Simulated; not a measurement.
The numbers below are computed, except where a source is named.
Correlation energies from several functionals, in hartree. Species: Bi3+ [Hg]; Og [Rn] 5f14 6d10 7s2 7p6; Am [Rn] 5f7 7s2; Ce4+ [Xe]; Ar7+ [Ne] 3s1. Level of theory: non-relativistic Kohn-Sham, LDA (Slater exchange, Perdew-Wang correlation), spin-polarised, spherical densities, point nucleus (a radial shooting solver on a logarithmic mesh with Libxc functionals). Every spin shell is full or empty, so the densities are truly spherical. Functionals are evaluated on that one density, not self-consistently.

functional     Bi3+       Og       Am     Ce4+      Ar7+
PW92        -8.5231  -12.886  -10.017  -5.4020   -1.0073
VWN5        -8.5576  -12.934  -10.057  -5.4250   -1.0123
PBE         -5.0113  -7.8570  -5.9711  -3.0230  -0.42125
PBEsol      -5.6061  -8.7228  -6.6656  -3.4154  -0.50121
LYP         -4.4179  -6.5815  -5.1587  -2.8312  -0.48776
PW91        -5.3788  -8.3890  -6.3951  -3.2700  -0.47739
TPSS        -5.0096  -7.8512  -5.9690  -3.0247  -0.42280
revTPSS     -5.0492  -7.9058  -6.0174  -3.0569  -0.43111
SCAN        -5.0404  -7.9100  -6.0435  -3.0164  -0.42121
B95         -6.2498  -9.8551  -7.4564  -3.7470  -0.53730

Timing: 5 timed runs behind this took 0.08 to 0.28 s of wall time each (median 0.23 s), on one thread (processor not recorded).
